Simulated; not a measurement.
Reaction (cleavage of the Al–Al bond): `[NH2][AlH][AlH2]` + `CCNC` → `CC[N](C)[AlH2]` + `[NH2][AlH2]`

Isolated molecules relaxed with PBE0-D4/def2-TZVP; ΔE leaves out vibrations. CCSD(T)/CBS adds triple-zeta CCSD(T) − MP2 to the extrapolated MP2 energy (def2 sets, frozen cores). This one scheme is used for every species. One conformer a species, not always the lowest.

| level | ΔE (kcal/mol) |
| --- | --- |
| CCSD(T)/def2-SVP | -23.9 |
| CCSD/CBS(def2) | -21.5 |

Q: What does CCSD(T)/CBS give? (Estimate.)

A: The calculation gave: -22.1 kcal/mol. The listed levels differ from it by -1.8, 0.6 kcal/mol.

Largest T1 diagnostic among the species: 0.012.

In def2-TZVPP, CCSD(T) changes the Hartree–Fock value by −2.9 kcal/mol (the triples alone add −0.7 kcal/mol) and MP2 changes it by −6.1 kcal/mol. The D4 term adds −2.3 kcal/mol with B3LYP and −1.2 kcal/mol with PBE0; it sums over pairs of atoms, weighted by their polarisabilities, and B3LYP, whose exchange is more repulsive, gets the larger term.

B3LYP here is the variant with VWN-RPA as its local correlation; programs differ in this.

CCSD(T)/CBS has its own doubt, a few kJ/mol and more with outer-core shells, so smaller differences from it don't rank the levels.

Wall times of runs on species here (6 to 15 atoms): PBE0-D4/def2-TZVPP single point (4 runs), 1.5 to 2.8 s each; PBE0-D4/def2-TZVP vibrational analysis (4 runs), 46 s to 3 min each. They ran on 2 to 4 threads of Arm Neoverse V1 (where recorded). Some hosts were shared with other jobs. The program was a development build.
